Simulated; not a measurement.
A nudged elastic band was laid between two geometries of CH6AlNS (10 atoms, charge 0, multiplicity 1).

Computed with RKS PBE-D4/def2-SVP.

- movable images: 9
- climbing image: yes
- spring: 5.0 eV/Å²
- optimiser: quadratic models (default)
- start path: IDPP
- force threshold: 0.05 eV/Å
- iteration limit: 60
- end points: relaxed

Initial state:

```xyz
10
Properties=species:S:1:pos:R:3
C -1.396 1.047 0.165
Al 0.268 0.063 -0.143
N 0.533 -1.587 0.485
S 1.880 1.021 -1.322
H -1.986 1.124 -0.773
H -1.191 2.085 0.502
H -2.039 0.563 0.927
H -0.154 -2.102 1.041
H 1.366 -2.164 0.353
H 2.718 -0.050 -1.235
```

Final state:

```xyz
10
Properties=species:S:1:pos:R:3
C -1.190 0.960 0.097
Al 0.394 -0.181 -0.094
N 0.500 -1.797 0.654
S 2.170 0.439 -1.264
H -1.728 1.057 -0.869
H -0.916 1.986 0.419
H -1.907 0.553 0.840
H -0.233 -2.222 1.226
H 1.293 -2.437 0.577
H 1.617 1.641 -1.588
```

Q: What changes between the two ends?

A: No bond is made or broken. The dihedral N3–Al2–S4–H10 goes from 0 to -180°.

Q: Give the energies along the band, and the barrier.

A: The forces met the threshold. The highest image is number 5 of 0 to 10, 0.119 eV above the first end and 0.131 eV above the last; the last end lies 0.012 eV below the first. A vibrational analysis at the climbing image gives one clearly imaginary mode, 192i cm⁻¹: a first-order saddle point.

| image | path coordinate (Å) | energy (eV) | dihedral N3–Al2–S4–H10 (°) |
| --- | --- | --- | --- |
| 0 | 0.00 | 0.000 | 0 |
| 1 | 0.32 | 0.008 | 14 |
| 2 | 0.64 | 0.034 | 30 |
| 3 | 0.97 | 0.073 | 49 |
| 4 | 1.29 | 0.106 | 67 |
| 5 | 1.61 | 0.119 | 85 |
| 6 | 1.99 | 0.104 | 106 |
| 7 | 2.37 | 0.065 | 126 |
| 8 | 2.74 | 0.021 | 147 |
| 9 | 3.12 | -0.008 | 167 |
| 10 | 3.50 | -0.012 | -180 |

Q: What is the geometry of the highest image?

A: 
```xyz
10
Properties=species:S:1:pos:R:3
C -1.410 0.836 -0.249
Al 0.376 0.088 0.042
N 0.610 -1.333 1.093
S 2.220 0.948 -0.888
H -1.727 0.687 -1.303
H -1.414 1.932 -0.071
H -2.179 0.376 0.406
H -0.135 -1.838 1.580
H 1.518 -1.752 1.308
H 2.144 0.056 -1.918
```

Q: What are the harmonic wavenumbers there?

A: 192i, 85, 151, 173, 180, 403, 416, 430, 569, 585, 625, 648, 716, 822, 1163, 1374, 1377, 1471, 2601, 2965, 3057, 3072, 3493, 3588 cm⁻¹.

Time of the run: 68 s on 2 threads of Arm Neoverse V2, with other jobs on the host, peak memory 0.12 GiB.
